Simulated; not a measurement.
Reaction (formal exchange of groups at the Si–C bond): `[SiH3]C1=CN1` + `N[CH2][Zn][F]` → `[F][Zn][CH2][SiH3]` + `NC1=CN1`

Program: an electronic-structure code. Geometries: PBE0-D4/def2-TZVP. ΔE: electronic, gas phase. CCSD(T)/CBS adds triple-zeta CCSD(T) − MP2 to the extrapolated MP2 energy (def2 sets, frozen cores). Functionals use def2-TZVPP. B3LYP here is the variant with VWN-RPA as its local correlation; programs differ in this. Scalar relativity is left out up to krypton. One conformer a species, not always the lowest.

Is it downhill or uphill in electronic energy at CCSD(T)/CBS, and by how much? (Best estimate.)

Computed: Downhill: ΔE = -0.51 eV.

What do these levels give: r2SCAN-D4, B3LYP-D4, ωB97X-V, ωB97M-V, B2PLYP, r2SCAN, HF/def2-TZVPP, MP2/def2-TZVPP, CCSD/def2-TZVPP, MP2/def2-QZVPP, SCS-MP2/def2-QZVPP, CCSD/CBS(def2)? (Best estimate.)

The program gave: r2SCAN-D4 -0.69, B3LYP-D4 -0.59, ωB97X-V -0.60, ωB97M-V -0.61, B2PLYP -0.57, r2SCAN -0.69, HF/def2-TZVPP -0.56, MP2/def2-TZVPP -0.56, CCSD/def2-TZVPP -0.52, MP2/def2-QZVPP -0.55, SCS-MP2/def2-QZVPP -0.48, CCSD/CBS(def2) -0.50 eV.

Largest T1 diagnostic among the species: 0.015.

Wall-clock times of runs on species here (8 to 9 atoms): PBE0-D4/def2-TZVPP single point (4 runs), 2.3 to 3.2 s each on 2 to 4 threads; PBE0-D4/def2-TZVP vibrational analysis (2 runs), 77 s to 2.1 min each on 2 threads. They ran on Arm Neoverse V1 or Arm Neoverse V2. The hosts were shared, so the times are rough. The program was a development build.
